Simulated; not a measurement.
Reactions of CH7SSbSi, SMILES `[SiH3][CH](S)[SbH2]`.

Calculated with an electronic-structure code (gas phase, PBE0-D4/def2-TZVP geometries, no zero-point term in ΔE). CBS: MP2 limit from def2 TZ/QZ plus the TZ coupled-cluster correction, frozen cores. This one scheme is used for every species, atoms too. No spin–orbit coupling; open shells (•) take unrestricted orbitals. Spin–orbit coupling would lower the free atoms: a little for C, S, Si. Elements past krypton have def2 core potentials. For Ge, Sb outer-core shells are correlated without core-valence functions, so the limit isn't a true one: a few kJ/mol of doubt a bond, and 10 to 20 or more in all where bonds break to atoms. Scalar relativity is left out up to krypton. Each species was taken in one conformer, which may not be the lowest.

**Question.** Order these by ΔE at CCSD(T)/CBS, lowest first. (Estimate.)
A. `[SiH3][CH](S)[SbH2]` → C• + 7 H• + S• + Sb• + Si•
B. `[SiH3][CH](S)[SbH2]` + `C#[C][GeH3]` → `C#[C][GeH2][SbH2]` + `[SiH3]CS`
C. `[SiH3][CH](S)[SbH2]` + CH₃SH → `CSC([SiH3])S` + `[SbH3]`
D. `[SiH3][CH](S)[SbH2]` + NH₃ → `N[CH]([SiH3])[SbH2]` + H₂S
E. `[SiH3][CH](S)[SbH2]` + H–F → `FC([SiH3])S` + `[SbH3]`
F. `[SiH3][CH](S)[SbH2]` → `[CH3][Sb]([SiH3])[SH]`
G. `[SiH3][CH](S)[SbH2]` + `O[SiH2]N[SiH3]` → `[SiH3]N[SiH2]O[SiH3]` + `S[CH2][SbH2]`
H. `[SiH3][CH](S)[SbH2]` + `C=N` → `C=[N][SbH2]` + `[SiH3]CS`

**Answer.** F (-34.3 kcal/mol), G (-23.9 kcal/mol), B (-16.4 kcal/mol), H (+1.1 kcal/mol), C (+6.3 kcal/mol), D (+10.9 kcal/mol), E (+20.2 kcal/mol), A (+765.1 kcal/mol).

Largest T1 diagnostic: 0.015, for `C=[N][SbH2]`.

Wall-clock times of runs on species here (2 to 14 atoms): PBE0-D4/def2-TZVP relaxation (18 runs), 0.6 s to 4 min each on 2 to 4 threads, plus one NVIDIA H100 GPU for one of the runs; PBE0-D4/def2-TZVP vibrational analysis (13 runs), 1.2 s to 3.7 min each on 2 to 4 threads. They ran on various AMD EPYC, Arm Neoverse and Intel Xeon processors (where recorded). Some hosts and some GPUs were shared, and the program was a development build.
